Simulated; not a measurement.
Basis-set series for CH2BNO (`BOC#N`). The species carries charge 0 and has multiplicity 1. The structure was optimised at the PBE0-D4/def2-TZVP level.

Cartesian coordinates in Å:
```
B -0.237 -0.221 0.943
O 0.141 -0.646 -0.316
C 0.337 0.168 -1.296
N 0.527 0.848 -2.206
H -0.390 0.943 1.138
H -0.378 -1.093 1.737
```

```json
{"functional": "PBE0-D4", "basis": "def2-SVP", "functions": "66", "energy (Eh)": "-193.73985", "HOMO (eV)": "-9.45", "LUMO (eV)": "-1.89"}
{"functional": "PBE0-D4", "basis": "def2-QZVPP", "functions": "288", "energy (Eh)": "-193.97411", "HOMO (eV)": "-9.50", "LUMO (eV)": "-2.03"}
{"functional": "ωB97M-V", "basis": "def2-SVP", "functions": "66", "energy (Eh)": "-193.89936", "HOMO (eV)": "-11.74", "LUMO (eV)": "0.25"}
{"functional": "ωB97M-V", "basis": "def2-QZVPP", "functions": "288", "energy (Eh)": "-194.14050", "HOMO (eV)": "-11.82", "LUMO (eV)": "-0.12"}
```

(1) Give the rows for def2-TZVPP. (Estimate.)

Results:

(1) Computed: 
```tsv
functional	basis	functions	energy (Eh)	HOMO (eV)	LUMO (eV)
PBE0-D4	def2-TZVPP	152	-193.96348	-9.48	-2.00
ωB97M-V	def2-TZVPP	152	-194.13069	-11.80	-0.02
```

Wall-clock times of runs on this molecule (6 atoms): PBE0-D4/def2-SVP single point, 0.65 s; PBE0-D4/def2-QZVPP single point, 3.8 s; B97M-V/def2-TZVPP single point, 7 s; PBE0-D4/def2-TZVP vibrational analysis, 47 s. They ran on 2 threads of Arm Neoverse V1. The hosts were shared with other jobs. The program was a development build.
